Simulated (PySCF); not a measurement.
H₈Al₂N₂, singlet, at a GFN2-xTB geometry (such geometries of metal compounds can be far from the true shape).

Here is a job for PySCF.
```python
from pyscf import gto, scf, cc

mol = gto.M(
    atom='''
Al    1.39949262   -0.05426452   -0.08274767
Al   -1.40111395    0.05296653   -0.04945354
N     0.05337804    1.37265643    0.06906683
H     0.07660763    2.17480882   -0.56043430
H     0.07974619    1.76790285    1.01410143
H     2.23319363   -0.07263054    1.22511740
H     2.02818604   -0.09276494   -1.49292128
N    -0.05133783   -1.37102310    0.09728935
H    -0.08980404   -2.18537348   -0.51558383
H    -0.05442858   -1.74763430    1.05026356
H    -2.20249696    0.09720542    1.27784972
H    -2.06420809    0.06392672   -1.44427014
''',
    basis='sto-3g',
    verbose=4,
)

mf = scf.RHF(mol)
mf.kernel()

mycc = cc.CCSD(mf)
mycc.kernel()
et = mycc.ccsd_t()
print('E(CCSD(T)) = %.10f' % (mycc.e_tot + et))
```

### Question
What does this run give for the SCF-reference dipole moment, MP2 correlation energy, total energy, SCF-reference Mulliken (on the basis functions themselves) charges in atom order, nuclear repulsion energy, coupled-cluster correlation energy (without the perturbative part)?

### Answer

```
Quantity                                                                                                                                                                                          Value
--------------------------------------------------------------------------------  ---------------------------------------------------------------------------------------------------------------------
SCF-reference dipole moment                                                                                                                                                                      0.47 D
MP2 correlation energy                                                                                                                                                                       -0.1843 Eh
total energy                                                                                                                                                                             -590.588001 Ha
SCF-reference Mulliken (on the basis functions themselves) charges in atom order  Al1 0.95, Al2 0.95, N3 -0.64, H4 0.16, H5 0.15, H6 -0.31, H7 -0.30, N8 -0.64, H9 0.16, H10 0.15, H11 -0.31, H12 -0.30
nuclear repulsion energy                                                                                                                                                                    219.4091 Eh
coupled-cluster correlation energy (without the perturbative part)                                                                                                                           -0.2320 Eh
```
